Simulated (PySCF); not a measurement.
A GIAO shielding run with PySCF 2.14.0 with density-fitted response routines (density fitting, non-relativistic, gas phase) on `C[C@H](F)CCC[SiH3]`, C$_{5}$H$_{13}$FSi:

```
$ OMP_NUM_THREADS=1 python probes_run.py task.json out

{"job": {"kind": "nmr", "xc": "PBE0", "basis": "pcSseg-1"}, "charge": 0, "multiplicity": 1}
C     -3.171767    -0.425322     1.034361
C     -1.855491     0.336592     1.003549
F     -2.062834     1.537816     0.341234
C     -0.740972    -0.428075     0.296148
C      0.590580     0.322425     0.329811
C      1.696717    -0.447825    -0.383873
Si     3.358854     0.475784    -0.379749
H     -3.478434    -0.682212     0.023193
H     -3.058800    -1.336051     1.614847
H     -3.946368     0.189799     1.485726
H     -1.545056     0.616568     2.019373
H     -1.038343    -0.594976    -0.741709
H     -0.630518    -1.400785     0.779742
H      0.877817     0.495805     1.370315
H      0.456592     1.297803    -0.142027
H      1.387449    -0.643449    -1.412935
H      1.812332    -1.424635     0.091737
H      3.207075     1.757677    -1.069081
H      3.777575     0.708964     1.004439
H      4.358444    -0.345223    -1.065178
```

Hardware: 1 thread of an Arm Neoverse N1, shared host. The job also computes population analyses, field gradients.

Q: How large is the calculation?

A: 66 electrons, 191 basis functions and 1011 auxiliary functions.

Q: How long does it take, and how much memory does it need?

A: 63 s of wall time, with 12 SCF cycles and 4 response iterations; peak memory 0.84 GiB. Times on a shared host scatter by some tens of per cent.
